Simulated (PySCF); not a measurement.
Species: CF3C(O)NHCH3, C3H4F3NO.
Bonds: C1–N2, N2–C3, C3–O4 (double), C3–C5, C5–F6, C5–F7, C5–F8. Hydrogens: H9, H10, H11 on C1; H12 on N2.

Method: PBE0-D3(BJ)/def2-TZVP geometry optimisation, gas phase in PySCF; density fitting, grid level 2; the optimiser is geomeTRIC in internal coordinates, started from a GFN2-xTB structure with every atom displaced at random (about 0.01 Å).

Step 0: E = -14855.3982 eV
```
atom  x, y, z in Å  |  force x, y, z in eV/Å
C1     -1.8862    0.0035    0.1801   -1.222   1.453   0.576
N2     -0.4928    0.2816    0.2439    0.022   0.471   0.466
C3      0.3868   -0.4843   -0.3948    2.047   0.874   0.512
O4      0.2151   -1.4447   -1.0770   -0.665  -0.948  -0.648
C5      1.8535    0.0221   -0.1458    0.747   0.502   0.329
F6      2.1441    0.0229    1.1778   -0.215  -0.263  -0.320
F7      2.0032    1.3070   -0.5341   -0.266  -0.199  -0.132
F8      2.7932   -0.6834   -0.7664   -0.773   0.033   0.196
H9     -2.4253    0.8862   -0.2443    0.266  -0.679   0.138
H10    -2.0567   -0.8529   -0.4359   -0.058  -0.539  -0.384
H11    -2.3133   -0.1622    1.1845    0.204  -0.112  -0.304
H12    -0.1727    1.0774    0.7989   -0.087  -0.593  -0.429
```

Step 1: E = -14855.4707 eV
```
atom  x, y, z in Å  |  force x, y, z in eV/Å
C1     -1.9172    0.0189    0.1632    0.078  -0.091  -0.128
N2     -0.5091    0.3048    0.2933    0.243   0.011   0.059
C3      0.4324   -0.4482   -0.3029   -0.419   0.018  -0.114
O4      0.2262   -1.4213   -0.9852   -0.085  -0.099   0.061
C5      1.8854    0.0427   -0.1169   -0.246  -0.231  -0.364
F6      2.3060   -0.0531    1.1463   -0.013   0.042   0.052
F7      2.0101    1.3230   -0.4957    0.046   0.059   0.118
F8      2.6498   -0.7018   -0.8876    0.481   0.130   0.115
H9     -2.4391    0.8378   -0.3343   -0.004   0.056   0.010
H10    -2.0155   -0.8781   -0.4508    0.012   0.064   0.093
H11    -2.3703   -0.1586    1.1376   -0.044  -0.022   0.070
H12    -0.2099    1.1070    0.8199   -0.048   0.063   0.028
```

Task: Estimate the geometry and energy of step 2. (The exact step hangs on the optimiser's Hessian estimate; all steps are aligned on step 1, rigid shifts and turns removed.)

Result: E = -14855.5042 eV, largest force 0.333 eV/Å
```
atom  x, y, z in Å  |  force x, y, z in eV/Å
C1     -1.9121    0.0271    0.1804    0.015  -0.028  -0.051
N2     -0.4969    0.2919    0.2534    0.021  -0.052  -0.046
C3      0.4178   -0.4743   -0.3648    0.322  -0.081  -0.015
O4      0.2252   -1.4629   -1.0298   -0.184   0.128   0.090
C5      1.8690    0.0318   -0.1321    0.104   0.053  -0.080
F6      2.2111   -0.0536    1.1562   -0.053  -0.126   0.276
F7      1.9819    1.3263   -0.4652   -0.049   0.133  -0.140
F8      2.7474   -0.6562   -0.8350   -0.154  -0.005  -0.037
H9     -2.4381    0.8547   -0.3010   -0.006  -0.006   0.013
H10    -2.0489   -0.8726   -0.4167   -0.016  -0.010   0.011
H11    -2.3312   -0.1356    1.1753    0.000  -0.004   0.002
H12    -0.1763    1.0963    0.7663    0.000  -0.004  -0.022
```

The energy changes by -0.0335 eV. The first-order estimate −F·Δx gives -0.0883 eV and the mean of the old and new forces, exact on a quadratic surface, -0.0343 eV. The step makes an angle of 64° with the force vector and moves no atom by more than 0.120 Å.

The cost below is that of the whole optimisation. On one thread of an Arm Neoverse V2, shared host with 48 logical CPUs at a one-minute load of 9.5, this took 10 min and 1.5 GiB of memory at its peak.
